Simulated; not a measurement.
Reactions of CH₇BFGeN (`C[N]([GeH3])BF`).

Program: an electronic-structure code. Geometries: PBE0-D4/def2-TZVP. ΔE: electronic, gas phase. CCSD(T)/CBS is the MP2 limit (def2-TZVPP, def2-QZVPP) plus CCSD(T) − MP2 in def2-TZVPP, frozen cores. This one scheme is used for every species. Functionals use def2-TZVPP. For Ge outer-core shells are correlated without core-valence functions, which leaves a few kJ/mol of doubt a bond. Scalar relativity is left out up to krypton. One conformer a species, not always the lowest.

```tsv
reaction	PBE0-D4 (kJ/mol)	MP2/CBS(def2) (kJ/mol)
`C[N]([GeH3])BF` + `C=N` → `C=NBF` + `C[NH][GeH3]`	49	60
`C[N]([GeH3])BF` + `[OH][GeH3]` → `FB[O][GeH3]` + `C[NH][GeH3]`	-10	-9
`C[N]([GeH3])BF` + `F[SiH2]Cl` → `F[SiH](Cl)[GeH3]` + `CNBF`	-23	-1
`C[N]([GeH3])BF` + `O[SiH](F)[SiH2]S` → `FB[SiH2]S` + `C[N]([GeH3])[SiH](O)F`	88	79
`C[N]([GeH3])BF` + `B[SiH2]O` → `B[SiH2]OBF` + `C[NH][GeH3]`	-6	-5
`C[N]([GeH3])BF` + `[SiH3][SiH2][SiH3]` → `FB[SiH2][SiH3]` + `C[N]([SiH3])[GeH3]`	131	120
`C[N]([GeH3])BF` + `BC(=C)O` → `BC(=C)[O][GeH3]` + `CNBF`	-17	-15
`C[N]([GeH3])BF` + H₂S → `FBS` + `C[NH][GeH3]`	61	67
`C[N]([GeH3])BF` + `C[SiH](O)S` → `C[Si](O)(S)BF` + `C[NH][GeH3]`	174	187
`C[N]([GeH3])BF` + `FCS` → `FBSCF` + `C[NH][GeH3]`	64	68
```

**Question.** Give the CCSD(T)/CBS values in the same order. (Estimate.)

**Answer.** Computed: 61, -10, -7, 78, -7, 122, -15, 68, 181, 69 kJ/mol.

Largest T1 diagnostic: 0.015, for `FB[SiH2][SiH3]`.

Wall-clock times of runs on species here (3 to 14 atoms): PBE0-D4/def2-TZVPP single point (25 runs), 0.25 to 20 s each on 2 to 4 threads, plus one NVIDIA H100 GPU for 2 of the runs; PBE0-D4/def2-TZVP vibrational analysis (21 runs), 2.9 s to 9.5 min each on 2 to 4 threads. They ran on various AMD EPYC, Arm Neoverse and Intel Xeon processors (where recorded). Some hosts and some GPUs were shared, and the program was a development build.
